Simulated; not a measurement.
Computed with an electronic-structure code on PBE0-D4/def2-TZVP structures; ΔE is electronic, products minus reactants. CCSD(T)/CBS adds triple-zeta CCSD(T) − MP2 to the extrapolated MP2 energy (def2 sets, frozen cores). This one scheme is used for every species. DFT in def2-TZVPP. B3LYP here is the variant with VWN-RPA as its local correlation; programs differ in this. One conformer a species, not always the lowest.

Reaction (substitution at a C–B bond): `CB(Cl)CN` + `BO` → `BOCN` + `CBCl`

| level | ΔE (kJ/mol) | difference from CCSD(T)/CBS |
| --- | --- | --- |
| PBE-D4 | 52.8 | -3.1 |
| r2SCAN-D4 | 53.0 | -2.9 |
| PBE0-D4 | 55.6 | -0.3 |
| B3LYP-D4 | 49.0 | -6.9 |
| ωB97X-V | 49.7 | -6.2 |
| ωB97M-V | 54.2 | -1.7 |
| B2PLYP | 47.4 | -8.5 |
| PBE | 49.3 | -6.6 |
| r2SCAN | 52.0 | -3.9 |
| PBE0 | 52.5 | -3.4 |
| B3LYP | 43.4 | -12.5 |
| HF/def2-TZVPP | 38.6 | -17.3 |
| MP2/def2-TZVPP | 57.5 | 1.6 |
| SCS-MP2/def2-TZVPP | 50.6 | -5.3 |
| CCSD/def2-TZVPP | 51.5 | -4.4 |
| CCSD(T)/def2-TZVPP | 51.8 | -4.1 |
| HF/def2-QZVPP | 38.6 | -17.3 |
| MP2/def2-QZVPP | 59.9 | 4.0 |
| SCS-MP2/def2-QZVPP | 53.0 | -2.9 |
| HF/CBS(def2) | 38.6 | -17.3 |
| MP2/CBS(def2) | 61.6 | 5.7 |
| CCSD/CBS(def2) | 55.5 | -0.4 |
| CCSD(T)/CBS | 55.9 | 0 |

Largest T1 diagnostic among the species: 0.014.

From PBE to PBE0 (25 % exact exchange), in def2-TZVPP and without D4, ΔE moves by +3.2 kJ/mol. The D4 term adds +5.6 kJ/mol with B3LYP and +3.1 kJ/mol with PBE0; it sums over pairs of atoms, weighted by their polarisabilities, and B3LYP, whose exchange is more repulsive, gets the larger term.

CCSD(T)/CBS has its own doubt, a few kJ/mol and more with outer-core shells, so smaller differences from it don't rank the levels.

Wall-clock times of runs on species here (5 to 12 atoms): PBE-D4/def2-TZVPP single point (4 runs), 0.75 to 2.8 s each on 2 to 4 threads; B97M-V/def2-TZVPP single point (3 runs), 2.5 to 10 s each on 2 threads; MP2/def2-QZVPP single point (3 runs), 9 to 27 s each on 2 to 4 threads; PBE0-D4/def2-TZVP vibrational analysis (3 runs), 13 s to 2 min each on 2 threads. The processor was Arm Neoverse V1 (where recorded). Some hosts were shared with other jobs. The program was a development build.
